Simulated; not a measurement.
Correlation energies from several functionals, in hartree. Species: Fr4+ [Hg] 6p3; Hg+ [Xe] 4f14 5d10 6s1. Calculated with a radial shooting solver on a logarithmic mesh with Libxc functionals: non-relativistic Kohn-Sham, exchange-only PBE, spin-polarised, spherical densities, point nucleus. Every spin shell is full or empty, so the densities are truly spherical. Functionals are evaluated on that one density, not self-consistently.

functional,Fr4+,Hg+
PW92,-8.8823,-8.2760
Wigner,-4.4529,-4.2694
PBE,-5.2228,-4.8744
LYP,-4.5707,-4.3110
P86,-5.8704,-5.4727
AM05,-8.3863,-7.8004
OP (B88),-4.4839,-4.2289
revTPSS,-5.2586,-4.9112
SCAN,-5.2505,-4.9071
B95,-6.5345,-6.0433
Tao-Mo,-5.1105,-4.7658

Of two timed runs behind this, the shorter took 0.31 s of wall time and the longer 0.33 s, on one thread (processor not recorded).
